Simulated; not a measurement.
The structure below was handed to an optimiser as a first guess. [F5Si2]+, multiplicity 3.

```xyz
7

F      2.0594    -1.4973     0.0913
Si     1.2213    -0.1380     0.0047
F      2.3015     1.0120     0.0072
Si    -1.0669     0.0773    -0.0411
F     -1.6140    -0.3411     1.3910
F     -1.3079     1.6364    -0.2883
F     -1.5935    -0.7493    -1.1648
```
Charge +1, spin multiplicity 3.

Method: PBE/def2-TZVP, unrestricted as run.

After 29 energy evaluations the energy has fallen by 52.6 kcal/mol and it ends as a complex of F3Si + F2Si (closest contact Si2···Si4 2.9 Å, total charge +1). Against the intended bonding: No longer counted as bonds: Si2–Si4 (2.30 → 2.90 Å). The end point (Cs): very flat minimum (lowest mode 15 cm⁻¹; its symmetry is not resolved).

Final geometry:
```xyz
7

F      1.7106    -1.5959    -0.0049
Si     1.7462    -0.0946    -0.4975
F      2.0194     1.0397     0.5688
Si    -1.1124     0.1403    -0.0492
F     -1.2813    -0.1858     1.4731
F     -1.3920     1.6298    -0.4543
F     -1.6906    -0.9334    -1.0360
```

At this level the state lies 68.2 kcal/mol above the end found at multiplicity 1. At the end point <S²> = 2.00. Which piece holds the charge and spin is not read from the run. Bonds are judged by distance (1.2 times the sum of covalent radii, 1.32 for bridging hydrogen, 1.5 where pieces are held stiffly; atoms across a flat four-ring of two O, N, S or halogen bridges, and doubly bridged s-block atoms, are not joined).

The first relaxation and Hessian took very roughly 9 core-minutes.
